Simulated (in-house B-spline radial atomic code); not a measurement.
Atomic self-consistent-field run: Fm+ (an excited or competing configuration). Level of theory: Dirac-Hartree-Fock, average of configuration, Fermi nucleus of rms radius 5.88517 fm; calculated with a radial B-spline atomic code at the basis-set limit.

Command:
```bash
python run_scf.py task.json out
```
Settings (nuclear radius in fm, mass in u):
```
Z                100
configuration    [Rn] 5f10 6g1 7s2
hamiltonian      dirac
method           hf
spin_polarised   False
nucleus          fermi
rms_radius       5.88517
atomic_mass      257.09511
speed_of_light   137.035999084
```

Output (hartree, bohr):
```
 radial grid: 89 intervals, B-splines of order 8, outer radius 102 bohr

 iter        energy (Eh)    residual
    1      -34859.210334    2.43e+00
    2      -34862.426735    1.84e-01
    3      -34862.607813    7.25e-02
    4      -34862.629058    2.94e-02
    5      -34862.632043    6.44e-03
    6      -34862.632348    7.82e-04
    7      -34862.632357    1.20e-04
    8      -34862.632358    4.97e-05
    9      -34862.632358    7.80e-06
   10      -34862.632358    1.97e-06
   11      -34862.632358    3.98e-08

 total energy                    -34862.63236
 kinetic                           44835.2440
 electron-nucleus                 -91913.3265
 electron-electron                 12215.4502

 first-order corrections (not in the total)
   Gaunt                            57.2261
   retardation                      -5.9659
   frequency dependence             -1.5075
   self-energy                      49.2284
   Uehling                         -14.0848
   Wichmann-Kroll                    0.8181
   recoil                            0.0403

 orbital      occ     eigenvalue          <r>       <r^2>       <1/r>     <1/r^2>     <1/r^3>       r_max    small
 1s1/2      2.000     -5257.3512    0.0120051 0.000205096     143.397     60408.2           -    0.006923  1.55e-01
 2s1/2      2.000     -1022.8595    0.0494635  0.00297533      37.006     10410.7           -     0.04252  3.72e-02
 2p1/2      2.000      -988.5008    0.0395661  0.00201045     37.0015     3439.48           -     0.02957  3.74e-02
 2p3/2      4.000      -773.4523    0.0509127  0.00316346     25.1064     868.864     47948.6     0.03957  3.05e-02
 3s1/2      2.000      -269.1033     0.129298   0.0193119     13.3215     2498.94           -      0.1206  1.29e-02
 3p1/2      2.000      -253.3655     0.120912   0.0172081     13.2317     864.219           -      0.1111  1.29e-02
 3p3/2      4.000      -202.2938     0.141127   0.0232018     10.0834     222.546       12379      0.1306  1.09e-02
 3d3/2      4.000      -178.0069     0.121267   0.0172702     9.96561     125.724     2210.64     0.09991  1.07e-02
 3d5/2      6.000      -168.2613     0.127084     0.01884     9.38943     108.525     1615.92       0.105  1.02e-02
 4s1/2      2.000       -74.3430     0.279003   0.0880213      5.7015     697.901           -      0.2675  4.83e-03
 4p1/2      2.000       -67.0066     0.276122   0.0869273     5.59309     240.023           -      0.2629  4.73e-03
 4p3/2      4.000       -52.9829     0.313597    0.111774     4.54506      63.733     3440.63      0.2992  3.99e-03
 4d3/2      4.000       -41.4516     0.307541    0.108954     4.36479     34.8326     588.531      0.2861  3.76e-03
 4d5/2      6.000       -38.9477     0.318443     0.11658     4.16202     30.1655     417.875      0.2963  3.58e-03
 5s1/2      2.000       -18.5144     0.570874    0.364263     2.55816      187.09           -      0.5459  1.63e-03
 5p1/2      2.000       -15.4062     0.588564    0.388983     2.44657     61.8822           -      0.5572  1.53e-03
 5p3/2      4.000       -11.8011     0.666025    0.497759     2.05621     16.6821     855.203      0.6284  1.26e-03
 4f5/2      6.000       -23.7515      0.30166    0.105665      3.9112     18.4231     107.506      0.2478  3.21e-03
 4f7/2      8.000       -23.0647     0.306866    0.109186     3.83537     17.6349     99.5149      0.2522  3.14e-03
 5d3/2      4.000        -7.1597     0.728903    0.603171     1.83639     8.18046     125.322      0.6655  1.04e-03
 5d5/2      6.000        -6.6084     0.755798    0.648257     1.75589     7.05649     87.1358      0.6885  9.76e-04
 6s1/2      2.000        -3.5805      1.24084     1.71987     1.08826     39.6886           -       1.141  4.15e-04
 6p1/2      2.000        -2.5188      1.35755     2.06967    0.985198     11.8028           -       1.225  3.49e-04
 6p3/2      4.000        -1.8542       1.5949     2.85863    0.810696     2.93201      137.69       1.419  2.50e-04
 5f5/2      4.286        -1.5109      1.00552     1.20222     1.30229     2.90093     13.3073      0.8061  5.72e-04
 5f7/2      5.714        -1.4287      1.03191     1.26884     1.26814     2.73178     11.9909      0.8219  5.47e-04
 6g7/2      0.444        -0.0556      21.9406     541.984   0.0558286  0.00417438 0.000424348       23.33  1.49e-06
 6g9/2      0.556        -0.0556      21.9402     541.964   0.0558312    0.004175  0.00042451       23.33  1.49e-06
 7s1/2      2.000        -0.7235       3.0841     10.5786    0.407837     5.40385           -       2.774  6.58e-05
```

Run time, properties included: 5.4 s on 1 thread of Arm Neoverse V1, on a shared host.

For the Dirac Hamiltonian the kinetic term is c α·p + (β - 1)c².
